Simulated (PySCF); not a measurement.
The gradient vanishes at this geometry of SiHF (point group C∞v).

```xyz
3

Si     0.0000     0.0000    -0.0181
H      0.0000     0.0000     1.7307
F      0.0000     0.0000    -1.7145
```
Charge 0, spin multiplicity 1.

Question: Is this stationary point a minimum or a saddle point for B3LYP-D3(BJ)/def2-SVP, restricted, density fitting (PySCF 2.14.0)? Give the evidence from the Hessian.

Answer: Saddle of order 2, 1412i, 1412i cm⁻¹. Vibrational wavenumbers (cm⁻¹): 1412i, 1412i, 666, 1254. The lowest imaginary mode moves mainly H2. Stepping along it and relaxing lowers the energy by 309.7 kJ/mol: the stretched Si1–H2 bond shortens, and the centre is bent, 97°, SMILES F[SiH] (that point against this one: H–Si 1.55 against 1.75 Å; F–Si 1.64 against 1.70 Å; sorted bond angles differing by up to 83°), and the point group is then Cs (minimum). Grid noise in these wavenumbers is a few cm⁻¹. At the linear point the restricted singlet is unstable: a broken-symmetry unrestricted one lies 22.15 kJ/mol lower (<S²> = 0.68), a sign of diradical character.
